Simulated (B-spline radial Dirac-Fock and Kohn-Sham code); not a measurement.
# Pa³⁺: non-radiative channels of the 4d5/2 vacancy

System: protactinium as Pa³⁺ in the configuration [Rn] 5f2, inside a Watson sphere of charge -3 and radius 3 Å (a model of the Madelung potential; inside it an electron's potential energy is raised by 14.4 eV).

The run's input, task.json:

```json
{"items": [{
  "Z": 91,
  "q": 3,
  "cfg": [[1, 0, 2], [2, 0, 2], [2, 1, 6], [3, 0, 2], [3, 1, 6], [3, 2, 10], [4, 0, 2], [4, 1, 6], [4, 2, 10], [4, 3, 14], [5, 0, 2], [5, 1, 6], [5, 2, 10], [5, 3, 2], [6, 0, 2], [6, 1, 6]],
  "A": 231,
  "rrms": 5.6995,
  "watson": [-3, 3.0],
  "do": ["binding", "quiet", "decay"],
  "holes": ["K", "L1", "L2", "L3", "M1", "M2", "M3", "M4", "M5", "N1", "N2", "N3", "N4", "N5", "N6", "N7"]
}]}
```

Launch: `python xray_run.py task.json out`

Calculated with a radial atomic solver, using independent-particle rates on relativistic LDA orbitals of the hole state (multipoles up to L = 3, Coulomb Auger matrix elements, transition energies from Dirac-Fock). Kinetic energies are configuration averages from the vacuum level; the two-hole energies are estimated from single-hole states.

```tsv
transition	kinetic energy (eV)	width (meV)	share (%)
N5-N7O1	0.66	802	12.2
N5-N7O2	65.93	840	12.8
N5-N7O3	117.8	782	11.9
N5-N6O5	215.2	706	10.7
N5-N7O4	217.3	736	11.2
N5-N7O5	225.3	1340	20.3
N5-N7P1	276.7	154	2.3
N5-N7P2	298.6	136	2.1
N5-N7P3	308.5	124	1.9
N5-O5O5	492.8	112	1.7
```

Coster-Kronig rates are the weakest part of this model and often come out 1.5 to 2.5 times too large. Channels within a few eV of threshold rest on estimated energies and may be closed in reality. The listed channels hold 87 % of the non-radiative rate. Summed by principal shells, of 6.59 eV in all: NNO 82.5 %, NOO 9.7 %, NNP 6.9 %, NOP 0.9 %.
